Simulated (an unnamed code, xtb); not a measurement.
Energy difference 2 R1 → P1 + 2 P2, each structure at its B3LYP-D3(BJ)/def2-TZVP stationary point, reached from a drawn start (curvature not checked).
R1, CH4 (SMILES C) (charge 0, multiplicity 1):
| atom | x (Å) | y (Å) | z (Å) |
|---|---|---|---|
| C | 0.0000 | 0.0000 | 0.0000 |
| H | -0.7115 | -0.2840 | -0.7743 |
| H | 0.1159 | 1.0830 | 0.0070 |
| H | -0.3674 | -0.3321 | 0.9701 |
| H | 0.9629 | -0.4669 | -0.2028 |
P1: C2H4 (SMILES C=C), charge 0, multiplicity 1.
P2: H2 (SMILES [H][H]), charge 0, multiplicity 1.

P less R. No zero-point or thermal terms.

Cores are frozen in the correlated methods.

The values were computed with the unnamed code with Gaussian orbitals; xtb for the GFN methods. Each number belongs to the level named beside it.

**Question.** Give the reaction energy at the level HF/cc-pVTZ.

**Answer.** 60.7 kcal/mol

**Question.** Give the reaction energy at the level B2PLYP/def2-TZVPP.

**Answer.** 58.7 kcal/mol

**Question.** What is the computed reaction energy (GFN2-xTB)?

**Answer.** 72.1 kcal/mol
